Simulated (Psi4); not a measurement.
The Psi4 input:
```
memory 2 GB

molecule {
0 2
  Cl   -1.23158168    1.78779842    0.11037424
  C    -0.24903294    0.36150318    0.02231831
  C    -0.86478632   -0.87848864   -0.02994881
  C    -0.07467049   -2.02421734   -0.10069720
  C     1.27785936   -1.85497640   -0.11452164
  C     1.91899080   -0.65304962   -0.06459062
  C     1.13002066    0.49346705    0.00617853
  H    -1.94095717   -0.95740572   -0.01614208
  H    -0.53509881   -2.99895891   -0.14217376
  H     2.99461806   -0.57134804   -0.07824815
  H     1.58803999    1.46971016    0.04777049
}

set basis sto-3g
set reference uhf

energy('ccsd(t)')
print_variables()
```

What number of basis functions does CCSD(T)/STO-3G (Psi4) give?

43

Estimate the MP2 correlation energy that CCSD(T)/STO-3G returns for this input.

-0.3337 Eh

Give the nuclear repulsion energy at the level CCSD(T)/STO-3G.

307.0858 Eh

Predict the SCF-reference <S^2> from CCSD(T)/STO-3G.

0.823

Estimate the coupled-cluster correlation energy (without the perturbative part) that CCSD(T)/STO-3G returns for this input.

-0.4095 Eh

What is the computed total energy (CCSD(T)/STO-3G)?

-681.6554 Eh

These values belong to the state on which the SCF converged, which isn't shown to be the lowest.

Roughly what does it cost on one core?

around 40 core-seconds (rough).
